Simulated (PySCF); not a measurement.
The aim was a calculation of C2H3N, charge -1, doublet, geometry from GFN2-xTB (a state made from the parent by changing its charge; the spin is typed, not shown lowest) (at the intended geometry its highest filled SCF level lies above zero, so its values depend strongly on the basis, on diffuse functions most of all) with MP2/3-21G in PySCF.

Input for PySCF:
```python
from pyscf import gto, scf, mp

mol = gto.Mole()
mol.atom = '''
C 
C  1 1.554438
N  2 1.228414 1 2.245244
H  1 1.098891 2 109.406832 3 121.308031
H  1 1.098891 4 107.383376 2 -118.648733
H  1 1.111886 5 107.329539 4 115.128484
'''
mol.basis = '3-21g'
mol.charge = -1
mol.spin = 1
mol.verbose = 4
mol.build()

mf = scf.UHF(mol)
mf.kernel()

pt = mp.MP2(mf)
pt.kernel()
print('E(MP2) = %.10f' % pt.e_tot)
mf.analyze()
```

The log (banner, timings and long lists left out):

```
PySCF version 2.14.0

[INPUT] verbose = 4
[INPUT] num. atoms = 6
[INPUT] num. electrons = 23
[INPUT] charge = -1
[INPUT] spin (= nelec alpha-beta = 2S) = 1
[INPUT] symmetry False subgroup None
[INPUT] Mole.unit = angstrom
[INPUT] Symbol           X                Y                Z      unit          X                Y                Z       unit  Magmom
[...]
nuclear repulsion = 120.241064526038
number of shells = 21
number of NR pGTOs = 54
number of NR cGTOs = 33
basis = 3-21g
ecp = {}

******** <class 'pyscf.scf.uhf.UHF'> ********
method = UHF
initial guess = minao
damping factor = 0
level_shift factor = 0
DIIS = <class 'pyscf.scf.diis.CDIIS'>
diis_start_cycle = 1
diis_space = 8
diis_damp = 0
SCF conv_tol = 1e-09
SCF conv_tol_grad = None
SCF max_cycles = 50
direct_scf = True
direct_scf_tol = 1e-13
number electrons alpha = 12  beta = 11
Set gradient conv threshold to 3.16228e-05
init E= -124.446098829412

cycle= 1 E= -115.102393177703  delta_E= 9.34  |g|= 0.398  |ddm|= 3.06
cycle= 2 E= -115.169649163573  delta_E= -0.0673  |g|= 0.0885  |ddm|= 0.966
cycle= 3 E= -115.174019802003  delta_E= -0.00437  |g|= 0.0273  |ddm|= 0.287
cycle= 4 E= -115.174574726609  delta_E= -0.000555  |g|= 0.0068  |ddm|= 0.102
cycle= 5 E= -115.174663158435  delta_E= -8.84e-05  |g|= 0.00265  |ddm|= 0.0377
cycle= 6 E= -115.174684270759  delta_E= -2.11e-05  |g|= 0.00159  |ddm|= 0.0138
cycle= 7 E= -115.174696243003  delta_E= -1.2e-05  |g|= 0.00118  |ddm|= 0.0098
cycle= 8 E= -115.174708466396  delta_E= -1.22e-05  |g|= 0.000858  |ddm|= 0.0129
cycle= 9 E= -115.174717633823  delta_E= -9.17e-06  |g|= 0.000637  |ddm|= 0.0137
cycle= 10 E= -115.174722897981  delta_E= -5.26e-06  |g|= 0.0005  |ddm|= 0.0104
cycle= 11 E= -115.17472834846  delta_E= -5.45e-06  |g|= 0.000286  |ddm|= 0.016
cycle= 12 E= -115.174730282267  delta_E= -1.93e-06  |g|= 8.93e-05  |ddm|= 0.0131
cycle= 13 E= -115.174730393066  delta_E= -1.11e-07  |g|= 3.01e-05  |ddm|= 0.0032
cycle= 14 E= -115.17473039852  delta_E= -5.45e-09  |g|= 2.13e-05  |ddm|= 0.000449
cycle= 15 E= -115.174730400975  delta_E= -2.46e-09  |g|= 1.89e-05  |ddm|= 0.000204
cycle= 16 E= -115.174730404253  delta_E= -3.28e-09  |g|= 1.66e-05  |ddm|= 0.000283
cycle= 17 E= -115.174730409643  delta_E= -5.39e-09  |g|= 1.29e-05  |ddm|= 0.00058
cycle= 18 E= -115.174730414844  delta_E= -5.2e-09  |g|= 7.15e-06  |ddm|= 0.000913
cycle= 19 E= -115.174730416027  delta_E= -1.18e-09  |g|= 3.7e-06  |ddm|= 0.000541
[...]
converged SCF energy = -115.174730416157  <S^2> = 0.75987237  2S+1 = 2.0098481
E(UMP2) = -115.384539005287  E_corr = -0.209808589130799
E(SCS-UMP2) = -115.384741938771  E_corr = -0.210011522614272
E(MP2) = -115.3845390053
Total Energy =                        -115.174730416156692
[...]
DFT Exchange-Correlation Energy =      -19.626109260062151
**** MO energy ****
                             alpha | beta                alpha | beta
[...]
To work with the spin densities directly, `use mulliken_meta_spin()` only printing them here.

 ** Mulliken spin pop alpha/beta on meta-lowdin orthogonal AOs **
 ** Mulliken Spin Density (per AO)  **
spin_pop of  0 C 1s       -0.00001
spin_pop of  0 C 2s        0.00115
spin_pop of  0 C 3s       -0.00037
spin_pop of  0 C 2px      -0.00290
spin_pop of  0 C 2py       0.00675
spin_pop of  0 C 2pz       0.00041
spin_pop of  0 C 3px       0.00014
spin_pop of  0 C 3py       0.00320
spin_pop of  0 C 3pz      -0.00041
spin_pop of  1 C 1s       -0.00002
spin_pop of  1 C 2s        0.02965
spin_pop of  1 C 3s       -0.00002
spin_pop of  1 C 2px      -0.00108
spin_pop of  1 C 2py       0.95146
spin_pop of  1 C 2pz       0.00998
spin_pop of  1 C 3px       0.00009
spin_pop of  1 C 3py       0.00835
spin_pop of  1 C 3pz      -0.00240
spin_pop of  2 N 1s       -0.00000
spin_pop of  2 N 2s       -0.00254
spin_pop of  2 N 3s       -0.00009
spin_pop of  2 N 2px      -0.00469
spin_pop of  2 N 2py       0.01618
spin_pop of  2 N 2pz      -0.00192
spin_pop of  2 N 3px      -0.00025
spin_pop of  2 N 3py       0.01279
spin_pop of  2 N 3pz      -0.00072
spin_pop of  3 H 1s       -0.00522
spin_pop of  3 H 2s        0.00127
spin_pop of  4 H 1s       -0.00522
spin_pop of  4 H 2s        0.00127
spin_pop of  5 H 1s       -0.01340
spin_pop of  5 H 2s       -0.00143
 ** Mulliken Spin Density (per atom)  **
spin density of  0 C =      0.00796
spin density of  1 C =      0.99602
spin density of  2 N =      0.01877
spin density of  3 H =     -0.00396
spin density of  4 H =     -0.00396
spin density of  5 H =     -0.01484
 ** Mulliken pop alpha/beta on meta-lowdin orthogonal AOs **
 ** Mulliken pop       alpha | beta **
[...]
In total            12.00000 | 11.00000
 ** Mulliken atomic charges   ( Nelec_alpha | Nelec_beta ) **
charge of  0C =      0.86085  (     2.57356      2.56560 )
charge of  1C =     -0.97748  (     3.98675      2.99073 )
charge of  2N =      0.34788  (     3.33544      3.31668 )
charge of  3H =     -0.37034  (     0.68319      0.68715 )
charge of  4H =     -0.37034  (     0.68319      0.68715 )
charge of  5H =     -0.49056  (     0.73786      0.75270 )

WARN: System has nonzero charge -1; the dipole moment is origin-dependent.
Location of origin: [0. 0. 0.]

Dipole moment(X, Y, Z, Debye): -3.26889, -0.00000, -0.21062
```

Task: Why isn't this the intended calculation, and what should change?

Result: The angle in row 3 of the Z-matrix is in radians. The run ends without an error, but with the wrong result: -115.38454 Eh against -131.34344 Eh for the correct input (15.96 Eh). Signs: nuclear repulsion 120.24 Eh in place of 56.67 Eh; <S^2> 0.76 in place of 0.80; MP2 correlation energy -0.2098 Eh in place of -0.2785 Eh. Mend: give it in degrees.
```diff
 C  1 1.554438
-N  2 1.228414 1 2.245244
+N  2 1.228414 1 128.642980
 H  1 1.098891 2 109.406832 3 121.308031
```
